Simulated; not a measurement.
The mendelevium anion Md- inside a hard spherical wall (all orbitals vanish at R), configuration held at [Rn] 5f14 7s2 and not refilled when levels cross. Calculated with a radial shooting solver on a logarithmic mesh with Libxc functionals: scalar-relativistic Kohn-Sham, LDA (Slater exchange, VWN5 correlation), spin-polarised, spherical densities, finite nucleus; Fermi nuclear charge, rms radius 5.89 fm (estimated from 0.836 A^(1/3) + 0.57 fm). Eigenvalues in eV for spin up, with the zero of energy where the potential of the charges vanishes at infinity; a dash marks a level that is unbound or too diffuse for the functional's potential to be trusted. A positive occupied level is held by the wall or, in an anion where self-interaction has pushed it up, behind a barrier. The pressure on the wall is -dE/dV.

| R (bohr) | E (hartree) | kinetic (hartree) | e(6s) | e(6p) | e(7s) | e(7p, empty) | e(6d, empty) | e(5f) | pressure (GPa) |
|---|---|---|---|---|---|---|---|---|---|
| 15 | -35591.4808 | 43712.283 | -53.127 | -17.376 | 0.744 | - | - | 3.475 | 0.0106 |
| 12 | -35591.4758 | 43712.292 | -52.569 | -16.845 | 1.072 | - | - | 4.033 | 0.0482 |
| 8 | -35591.4326 | 43712.470 | -50.835 | -15.150 | 2.523 | 5.781 | 6.689 | 5.745 | 1.06 |
| 7 | -35591.3907 | 43712.631 | -49.879 | -14.229 | 3.535 | 7.581 | 7.978 | 6.692 | 2.81 |
| 4 | -35590.4310 | 43716.340 | -41.398 | -6.439 | 18.087 | 31.440 | 19.781 | 15.423 | 172 |
| 3.5 | -35589.5559 | 43719.922 | -36.904 | -2.184 | 28.315 | 46.655 | 26.322 | 20.317 | 483 |
| 2.5 | -35582.2156 | 43748.817 | -14.176 | 22.794 | 92.902 | 131.90 | 62.989 | 46.218 | 6460 |
| 2 | -35565.6585 | 43808.924 | 20.427 | 66.193 | 202.66 | 264.37 | 123.59 | 82.895 | 34100 |
| 1.5 | -35499.3306 | 44035.646 | 134.55 | 213.34 | 529.24 | 637.62 | 311.80 | 178.44 | 277000 |

Timing: 9 timed runs behind this took 0.47 to 3.4 s of wall time each (median 0.54 s), on one thread (processor not recorded).
